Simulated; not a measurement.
Task: Charge is removed step by step from the 6d up level of the thorium ion Th+, starting from [Rn] 6d(up 1, down 0) 7s2. Method: scalar-relativistic Kohn-Sham, PBE, spin-polarised, spherical densities, finite nucleus; Fermi nuclear charge, rms radius 5.7848 fm; computed with a radial shooting solver on a logarithmic mesh with Libxc functionals. At the starting occupation the eigenvalue is -9.781 eV. Estimate the energy to remove one whole electron from this level, the eigenvalue at the end, and how far E(n) bends from a straight line.

Result: Delta-SCF 13.330 eV; final eigenvalue -17.001 eV; the deviation from the straight line is -0.903 eV at 0.5 electron removed, the largest on the grid computed. Slater's transition state (half an electron removed) gives 13.299 eV. Integrating minus the eigenvalue over the occupation (Janak's theorem) gives 13.330 eV. In this scalar-relativistic scheme the density is built from large components alone, so the theorem holds only approximately. The mean slope of the eigenvalue, de/dn, is 7.22 eV per electron.

Cost: 11 timed runs behind this took 0.32 to 0.33 s of wall time each (median 0.32 s), on one thread (processor not recorded).
